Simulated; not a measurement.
Consider the redistribution: `CN[SiH2]F` + `C=C[SiH](F)[GeH3]` → `C=C[SiH](F)[SiH2]F` + `C[NH][GeH3]`.

Computed with an electronic-structure code on PBE0-D4/def2-TZVP structures; ΔE is electronic, products minus reactants. CCSD(T)/CBS is the MP2 limit (def2-TZVPP, def2-QZVPP) plus CCSD(T) − MP2 in def2-TZVPP, frozen cores. DFT in def2-TZVPP. B3LYP here is the variant with VWN-RPA as its local correlation; programs differ in this. For Ge outer-core shells are correlated without core-valence functions, which leaves a few kJ/mol of doubt a bond. Scalar relativity is left out up to krypton. One conformer a species, not always the lowest.

| level | ΔE (kcal/mol) | difference from CCSD(T)/CBS |
| --- | --- | --- |
| r2SCAN-D4 | 25.5 | -0.1 |
| B3LYP-D4 | 25.3 | -0.3 |
| ωB97X-V | 24.6 | -1.0 |
| ωB97M-V | 26.6 | 1.0 |
| PBE0 | 25.0 | -0.6 |
| MP2/def2-TZVPP | 26.0 | 0.4 |
| HF/def2-QZVPP | 24.9 | -0.7 |
| MP2/def2-QZVPP | 26.3 | 0.7 |
| HF/CBS(def2) | 24.9 | -0.7 |
| MP2/CBS(def2) | 26.5 | 0.9 |
| CCSD(T)/CBS | 25.6 | 0 |

Largest T1 diagnostic among the species: 0.012.

CCSD(T)/CBS has its own doubt, a few kJ/mol and more with outer-core shells, so smaller differences from it don't rank the levels.

Wall times of runs on species here: PBE0-D4/def2-TZVP vibrational analysis (3 runs), 62 s to 3.2 min each. They ran on 2 threads of AMD EPYC 7R13 (where recorded), plus one NVIDIA H100 GPU for one of the runs. Some shared hosts and GPUs; development build.
